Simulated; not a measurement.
Minus the highest occupied eigenvalue as an estimate of the ionisation energy, Ra to Ra19+. The LB94 potential has the -1/r tail that LDA and GGA lack but no energy functional. Calculated with a radial shooting solver on a logarithmic mesh with Libxc functionals: non-relativistic Kohn-Sham, LB94 model potential, spin-polarised, spherical densities, point nucleus; open shells are filled with parallel spins first (spin-orbit coupling, left out, can overturn this in heavy ions); relativity is left out, which matters for an element this heavy.

species       configuration     HOMO  -e(HOMO) (eV)  <r> (bohr)  IE, NIST (eV)    kind
Ra                 [Rn] 7s2       7s          5.417        4.84          5.278    exp.
Ra+                [Rn] 7s1    7s up         10.227        4.44         10.147    exp.
Ra2+                   [Rn]       6p         33.882        2.11             31  theory
Ra3+               [Hg] 6p5  6p down         44.344        2.04             41  theory
Ra4+               [Hg] 6p4  6p down         55.435        1.97             53  theory
Ra5+               [Hg] 6p3    6p up         67.339        1.94             64  theory
Ra6+               [Hg] 6p2    6p up         79.227        1.89             82  theory
Ra7+               [Hg] 6p1    6p up         91.624        1.83             97  theory
Ra8+                   [Hg]       6s         119.33        1.66            124  theory
Ra9+     [Xe] 4f14 5d10 6s1    6s up         133.59        1.63            140  theory
Ra10+        [Xe] 4f14 5d10       5d         211.57       0.961            205  theory
Ra11+         [Xe] 4f14 5d9  5d down         234.32       0.947            227  theory
Ra12+         [Xe] 4f14 5d8  5d down         257.61       0.933            250  theory
Ra13+         [Xe] 4f14 5d7  5d down         281.45       0.919            274  theory
Ra14+         [Xe] 4f14 5d6  5d down         305.84       0.906            299  theory
Ra15+         [Xe] 4f14 5d5    5d up         332.92       0.898            324  theory
Ra16+         [Xe] 4f14 5d4    5d up         358.18       0.886            356  theory
Ra17+         [Xe] 4f14 5d3    5d up         383.92       0.875            382  theory
Ra18+         [Xe] 4f14 5d2    5d up         410.13       0.864            409  theory
Ra19+         [Xe] 4f14 5d1    5d up         436.83       0.853            435  theory

Reference values: NIST Atomic Spectra Database (exp. = measured, semi-emp. = semi-empirical, theory = theoretical value adopted there). Relativity is left out here, which matters for elements this heavy. Open shells are spherical and high-spin; term and fine-structure splittings are not resolved.

Cost: 20 timed runs behind this needed 0.36 to 8.7 s of wall time each (median 0.41 s), on one thread (processor not recorded).
